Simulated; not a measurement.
A made-up structure of C2H3OSi (charge -1), closed shell:

```xyz
7
angstrom
C -0.8557 0.9353 -0.1219
C 0.0229 -0.0692 -0.2112
Si 1.5820 -1.0615 -0.3776
O -0.2167 -1.3892 -0.2674
H 0.2525 0.8902 -0.5991
H -0.5097 1.9617 -0.0828
H 1.9065 -1.1278 1.1425
```

It is relaxed with PBE-D4/def2-SVPD and then PBE0-D4/def2-TZVPD. Atoms count as bonded within 1.22 times the sum of their covalent radii (H–H: 0.88 Å). The end point is not checked to be a true minimum.

Question: Does its bonding change? (A judgement: the text doesn't fix the answer.)

Answer: Computed: Yes. Formed: none; broken: C2–H5.

Where it ends: The first stage lowers the energy by 3.99 eV in 17 steps. It ends as C₂H₃OSi ([CH2][C]1[O][SiH]1), total charge -1:
```
atom    x (Å)    y (Å)    z (Å)
  C1  -0.3826   1.0469  -0.3649
  C2   0.4272  -0.0126  -0.2633
 Si3   1.8781  -1.1187   0.0752
  O4   0.2207  -1.2690  -0.6898
  H5  -1.3606   0.9723  -0.8407
  H6  -0.0780   2.0077   0.0335
  H7   1.4770  -1.4869   1.5325
```

Labels in which every atom is bracketed show which atoms are joined, not bond orders.

For scale, one of the runs: PBE0-D4/def2-TZVPD relaxation, 184 basis functions, launched by `dft run in.yaml --threads 2 --pin off --events-out ev --progress --plain --max-ram 4352MiB`. Hardware: 2 CPU threads of an Arm Neoverse V1, shared host. Wall time about 52 s.
